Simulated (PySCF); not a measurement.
CH$_{5}$GaO (SMILES [CH3][GaH][OH]), singlet, geometry from GFN2-xTB (such geometries of metal compounds can be far from the true shape); BHANDHLYP/cc-pVDZ (PySCF).

A correct input:

Here is a job for PySCF.
```python
from pyscf import gto, scf, dft

mol = gto.M(
    atom='''
Ga   -0.29015306   -0.17784590   -0.10974113
H    -1.55389704   -0.97314859   -0.57907119
C     0.31064779    1.70772616   -0.51570135
H     1.29737702    1.66668288   -0.98065854
H     0.40623268    2.25324780    0.42492289
H    -0.37198391    2.24551895   -1.17291959
O     0.79128380   -1.01501636    0.92525487
H     1.02285904   -1.80530429    1.40187055
''',
    basis='cc-pvdz',
    verbose=4,
)

mf = dft.RKS(mol)
mf.xc = 'bhandhlyp'
mf.kernel()
```

It converges to -2041.08110 Eh.

Edit:
```diff
 mf = dft.RKS(mol)
-mf.xc = 'bhandhlyp'
+mf.xc = '0.5*HF + 0.5*B88 + LYP'
 mf.kernel()
```

Problem. Predict the outcome of the edited job.

Solution. The text has no comma between exchange and correlation. The program stops before any SCF cycle: `KeyError: "LibXCFunctional: name 'LYP' not found."`.

Edit:
```diff
 mf = dft.RKS(mol)
-mf.xc = 'bhandhlyp'
+mf = mf.define_xc_('0.5*HF + 0.5*B88, LYP', xctype='GGA')
 mf.kernel()
```

Problem. What does the program do after this edit?

Solution. The hybrid was given through define_xc_ with an HF term. The run ends without an error, but the exact-exchange term is dropped: -1997.07820 Eh against -2041.08110 Eh for the correct input.
